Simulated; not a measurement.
Results of a calculation; reference values are marked as such.
All-electron atom: Tc4+ in [Ar] 3d10 4s1 4p6 4d4 (not the ground configuration). Code: a radial shooting solver on a logarithmic mesh with Libxc functionals. Model: scalar-relativistic Kohn-Sham, r2SCAN, spin-polarised, spherical densities, finite nucleus; open shells are filled with parallel spins first (spin-orbit coupling, left out, can overturn this in heavy ions); meta-GGA in the generalised Kohn-Sham scheme; Fermi nuclear charge, rms radius 4.4112 fm.

Normalised radial functions P(r) = r R(r), r in bohr:

| r | 4s down | 4p down |
|---|---|---|
| 0.002254 | 0.0763 | 0.0024 |
| 0.002582 | 0.0855 | 0.0030 |
| 0.002935 | 0.0950 | 0.0038 |
| 0.003362 | 0.1059 | 0.0048 |
| 0.003821 | 0.1171 | 0.0061 |
| 0.004378 | 0.1298 | 0.0077 |
| 0.004976 | 0.1425 | 0.0097 |
| 0.005701 | 0.1566 | 0.0124 |
| 0.006479 | 0.1703 | 0.0156 |
| 0.007423 | 0.1850 | 0.0198 |
| 0.008437 | 0.1987 | 0.0247 |
| 0.009666 | 0.2124 | 0.0312 |
| 0.01099 | 0.2240 | 0.0388 |
| 0.01259 | 0.2341 | 0.0487 |
| 0.01431 | 0.2405 | 0.0600 |
| 0.01639 | 0.2429 | 0.0746 |
| 0.01863 | 0.2396 | 0.0911 |
| 0.02134 | 0.2289 | 0.1117 |
| 0.02426 | 0.2106 | 0.1343 |
| 0.02779 | 0.1808 | 0.1619 |
| 0.03158 | 0.1422 | 0.1908 |
| 0.03618 | 0.0891 | 0.2243 |
| 0.04113 | 0.0281 | 0.2575 |
| 0.04712 | -0.0471 | 0.2926 |
| 0.05355 | -0.1249 | 0.3233 |
| 0.06135 | -0.2099 | 0.3499 |
| 0.06973 | -0.2857 | 0.3653 |
| 0.07989 | -0.3526 | 0.3666 |
| 0.0908 | -0.3932 | 0.3486 |
| 0.104 | -0.4018 | 0.3040 |
| 0.1182 | -0.3686 | 0.2349 |
| 0.1355 | -0.2838 | 0.1317 |
| 0.154 | -0.1579 | 0.0093 |
| 0.1764 | 0.0164 | -0.1395 |
| 0.2005 | 0.2015 | -0.2847 |
| 0.2297 | 0.3932 | -0.4253 |
| 0.261 | 0.5379 | -0.5242 |
| 0.2991 | 0.6193 | -0.5712 |
| 0.3399 | 0.6027 | -0.5439 |
| 0.3894 | 0.4727 | -0.4293 |
| 0.4426 | 0.2507 | -0.2443 |
| 0.5071 | -0.0633 | 0.0168 |
| 0.5763 | -0.3905 | 0.2952 |
| 0.6603 | -0.7202 | 0.5892 |
| 0.7504 | -0.9655 | 0.8270 |
| 0.8597 | -1.1166 | 1.0017 |
| 0.9771 | -1.1406 | 1.0725 |
| 1.119 | -1.0516 | 1.0457 |
| 1.272 | -0.8892 | 0.9391 |
| 1.458 | -0.6762 | 0.7687 |
| 1.657 | -0.4767 | 0.5864 |
| 1.898 | -0.2963 | 0.4013 |
| 2.157 | -0.1700 | 0.2559 |
| 2.472 | -0.0828 | 0.1422 |
| 2.809 | -0.0368 | 0.0730 |
| 3.218 | -0.0133 | 0.0314 |
| 3.658 | -0.0043 | 0.0123 |
| 4.191 | -0.0011 | 0.0039 |
| 4.763 | -0.0002 | 0.0011 |

4s down (empty): eigenvalue -119.50 eV, 3 radial nodes at r = 0.0434, 0.174, 0.494 bohr, <r> = 1.04 bohr, 90 % of the charge inside 1.51 bohr. 4p down: eigenvalue -89.878 eV, 2 radial nodes at r = 0.155, 0.503 bohr, <r> = 1.14 bohr, 90 % of the charge inside 1.67 bohr.

Timing: the run behind this took 0.16 s of wall time on one thread (processor not recorded).
